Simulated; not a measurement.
Geometry optimisation, RKS revPBE-D4/STO-3G.

Input file:

```yaml
crystal:
  periodic: [false, false, false]
  atoms:
    - { symbol: C, position_ang: [0.6691, -2.2303, -0.8023] }
    - { symbol: C, position_ang: [1.0414, -1.2309, 0.0212] }
    - { symbol: C, position_ang: [0.881, 0.2776, -0.1708] }
    - { symbol: C, position_ang: [0.521, 0.7313, -1.5565] }
    - { symbol: Si, position_ang: [-0.1473, 1.0597, 1.2319] }
    - { symbol: C, position_ang: [-1.902, 0.4867, 1.1788] }
    - { symbol: H, position_ang: [0.1315, -1.9651, -1.739] }
    - { symbol: H, position_ang: [0.8241, -3.2162, -0.586] }
    - { symbol: H, position_ang: [1.5672, -1.5334, 0.9695] }
    - { symbol: H, position_ang: [1.9228, 0.6929, 0.0082] }
    - { symbol: H, position_ang: [0.4552, 1.8134, -1.623] }
    - { symbol: H, position_ang: [-0.557, 0.3994, -1.7516] }
    - { symbol: H, position_ang: [1.0561, 0.3459, -2.3476] }
    - { symbol: H, position_ang: [0.4298, 0.7342, 2.5812] }
    - { symbol: H, position_ang: [-0.1128, 2.5299, 1.1052] }
    - { symbol: H, position_ang: [-2.05661, -0.22734, 0.33952] }
    - { symbol: H, position_ang: [-2.16213, -0.01742, 2.11163] }
    - { symbol: H, position_ang: [-2.58602, 1.3267, 1.02215] }
basis:
  gaussian: { orbitals: STO-3G }
hamiltonian:
  xc: revpbe
  dispersion: d4
relax:
  f_tol: 0.015
  max_steps: 40
```

Run as:

```bash
$ dft run input.yaml --threads 1 --pin off --max-ram 2048MiB --backend cpu --events-out ev --progress --plain --runs-dir out
```

**Question.** Where does it end, and by what steps?

**Answer.** The forces met the threshold. Limits of this set-up: minimal basis. After 16 steps the energy has fallen by 0.666 eV; H18 moved furthest, 1.03 Å.

```csv
step,energy less start (eV),largest force component (eV/Å),accepted
0,0.0000,5.405,yes
1,-0.5598,1.168,yes
2,-0.5682,1.101,yes
3,-0.6010,0.762,yes
4,-0.6138,0.713,yes
5,-0.6292,0.349,yes
6,-0.6315,0.580,yes
7,-0.6326,0.451,yes
8,-0.6521,0.456,yes
9,-0.6443,0.335,no
10,-0.6643,0.073,yes
11,-0.6644,0.046,yes
12,-0.6656,0.020,yes
13,-0.6659,0.022,yes
14,-0.6661,0.024,yes
15,-0.6661,0.041,no
16,-0.6662,0.008,yes
```

```xyz
18
Properties=species:S:1:pos:R:3
C 0.478 -2.092 -0.788
C 1.088 -1.180 -0.006
C 0.992 0.347 -0.136
C 0.460 0.818 -1.527
Si -0.093 1.020 1.285
C -1.840 0.338 1.130
H -0.151 -1.809 -1.647
H 0.586 -3.173 -0.601
H 1.702 -1.532 0.847
H 2.016 0.761 0.003
H 0.490 1.924 -1.598
H -0.586 0.493 -1.688
H 1.078 0.400 -2.347
H 0.491 0.616 2.558
H -0.112 2.477 1.223
H -1.823 -0.765 1.061
H -2.460 0.615 2.001
H -2.341 0.722 0.224
```

The run took 120 s on 1 thread of Arm Neoverse N1 (shared host), peak memory 0.12 GiB.
